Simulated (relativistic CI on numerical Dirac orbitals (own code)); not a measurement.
**Ac XXII: q coefficients and field-shift factors**

Computed by Dirac-Coulomb-Breit CI, KLI orbitals optimised for each configuration, derivatives by finite differences, unscaled Slater integrals, QED left out (own radial code, finite nucleus).

Configurations in the expansion (outside the closed core [Kr] 4d10 4f14): 5s2 5p6, 5s2 5p5 5d, 5s 5p6 5d, 5s2 5p5 5f, 5s 5p6 5f, 5p6 5d2, 5p5 5d3, 5p5 5d2 5f. Double excitations out of closed p, d and f shells are left out; levels of such configurations are missing from the list, as are those of other unlisted configurations, and high levels can miss mixing partners.

With x = (α/α₀)² − 1 an excitation energy changes as ω = ω₀ + qx; K = 2q/ω₀ is the relative enhancement. Terms are leading LS components, so labels can repeat. The field-shift factor is F = δν/δ⟨r²⟩ for the transition from the lowest level.

Lowest level 5s2 5p6 1S_0.

```
           Level  ω₀ (cm⁻¹)  q (cm⁻¹)       K  F (GHz/fm²)
5s2 5p5 5d 3P°_0     700307     28940  0.0826         25.9
5s2 5p5 5d 3P°_1     719977     35950  0.0999         26.5
5s2 5p5 5d 3F°_3     735365     31080  0.0845         24.5
5s2 5p5 5d 3D°_2     741209     31650  0.0854         25.9
5s2 5p5 5d 3F°_4     788010    100400   0.255         29.8
5s2 5p5 5d 1D°_2     799675    100700   0.252         31.8
5s2 5p5 5d 3D°_3     824556     99010    0.24         33.3
5s2 5p5 5d 3D°_1     901900    129200   0.286           17
5s2 5p5 5d 3F°_2    1135879    591400    1.04         -199
5s2 5p5 5d 3P°_2    1209304    661400    1.09         -190
5s2 5p5 5d 3F°_3    1219517    660600    1.08         -192
5s2 5p5 5d 1P°_1    1234158    547200   0.887         -174
  5s 5p6 5d 3D_1    1622687    441300   0.544        -1240
```

At this charge energies of transitions that change n are usually good to better than 1 %, and those within a shell (Δn = 0) to a few per cent.
